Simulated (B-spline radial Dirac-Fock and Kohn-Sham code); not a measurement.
# Kohn-Sham estimates against Dirac-Fock for the levels of Fr³⁶⁺

System: francium as Fr³⁶⁺, [Kr] 4d10 4f5.

The density-functional columns are spherical, spin-unpolarised Dirac-Kohn-Sham results without Breit or QED terms: −ε is minus the orbital energy of the initial state and ΔSCF the difference of two total energies. The reference in the last column comes from Dirac-Fock (average of configuration) total-energy differences with a finite nucleus, the Breit interaction including its frequency dependence, and self-energy and vacuum-polarisation corrections. All numbers are from a B-spline atomic structure program, in eV; a selection of levels is shown. The Kohn-Sham columns are given as differences from the reference. For the 1s level of heavy atoms much of the gap between ΔSCF and the reference is the Breit and QED part, -605.9 eV here; for other levels the error of the functional can be larger.

| level | LDA −ε − DF | LDA ΔSCF − DF | Dirac-Fock |
| --- | --- | --- | --- |
| K (1s) | -129.1 | +598.2 | 102527.8 |
| L1 (2s) | -202.9 | -46.1 | 20039.3 |
| L2 (2p1/2) | -138.5 | +59.0 | 19300.0 |
| L3 (2p3/2) | -169.2 | -6.4 | 16424.6 |
| M1 (3s) | -123.5 | -62.3 | 6032.6 |
| M2 (3p1/2) | -100.9 | -36.0 | 5702.4 |
| M3 (3p3/2) | -100.4 | -41.7 | 5036.9 |
| M4 (3d3/2) | -76.6 | -9.0 | 4512.0 |
| M5 (3d5/2) | -78.9 | -13.4 | 4375.5 |
| N1 (4s) | -65.9 | -33.2 | 2415.3 |
| N2 (4p1/2) | -54.6 | -21.6 | 2267.0 |
| N3 (4p3/2) | -54.4 | -23.6 | 2076.5 |
| N4 (4d3/2) | -35.9 | -4.5 | 1837.1 |
| N5 (4d5/2) | -36.4 | -5.6 | 1799.6 |
| N6,7 (4f) | -30.4 | +2.4 | 1510.1 |

Values without a named source are computed, but for edge energies of neutral atoms, which are taken from tables.
